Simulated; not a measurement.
The numbers below are computed, except where a source is named.
Cf XLIX, 50 electrons, occupied as [Kr] 4d10 4f4. Code: a radial shooting solver on a logarithmic mesh with Libxc functionals. Model: scalar-relativistic Kohn-Sham, SCAN, spin-polarised, spherical densities, finite nucleus; open shells are filled with parallel spins first (spin-orbit coupling, left out, can overturn this in heavy ions); meta-GGA in the generalised Kohn-Sham scheme; Fermi nuclear charge, rms radius 5.84 fm (estimated from 0.836 A^(1/3) + 0.57 fm).

Normalised radial functions P(r) = r R(r), r in bohr:

r,4p up,4p down,4d down
0.0007354,0.0095,0.0095,0.0000
0.0009349,0.0138,0.0138,0.0001
0.001188,0.0202,0.0201,0.0001
0.001511,0.0294,0.0293,0.0003
0.001905,0.0422,0.0421,0.0005
0.002422,0.0612,0.0610,0.0009
0.003079,0.0883,0.0881,0.0017
0.003914,0.1267,0.1263,0.0032
0.004976,0.1803,0.1797,0.0060
0.006326,0.2533,0.2525,0.0111
0.008042,0.3499,0.3488,0.0204
0.01022,0.4720,0.4706,0.0372
0.013,0.6166,0.6147,0.0668
0.01652,0.7703,0.7678,0.1176
0.021,0.9025,0.8996,0.2015
0.02649,0.9612,0.9581,0.3276
0.03367,0.8812,0.8783,0.5169
0.0428,0.5872,0.5850,0.7663
0.05441,0.0536,0.0529,1.0454
0.06917,-0.6296,-0.6281,1.2708
0.08794,-1.2058,-1.2022,1.2972
0.1118,-1.3064,-1.3014,0.9606
0.1421,-0.6675,-0.6634,0.1863
0.1807,0.5665,0.5672,-0.8702
0.2297,1.7548,1.7526,-1.7833
0.2896,2.1883,2.1863,-2.0969
0.3682,1.7376,1.7397,-1.7128
0.4681,0.8997,0.9041,-0.9655
0.595,0.2901,0.2928,-0.3558
0.7564,0.0530,0.0538,-0.0781
0.9616,0.0048,0.0049,-0.0090

4p up: eigenvalue -3292.6 eV, 2 radial nodes at r = 0.0555, 0.163 bohr, <r> = 0.295 bohr, 90 % of the charge inside 0.422 bohr. 4p down: eigenvalue -3280.8 eV, 2 radial nodes at r = 0.0555, 0.163 bohr, <r> = 0.296 bohr, 90 % of the charge inside 0.423 bohr. 4d down: eigenvalue -2863.5 eV, 1 radial node at r = 0.149 bohr, <r> = 0.298 bohr, 90 % of the charge inside 0.434 bohr.

Empty levels of this run are not shown, since the potential may be unsettled where no density lies.

Timing: the calculation behind this took 0.2 s on one thread (processor not recorded).
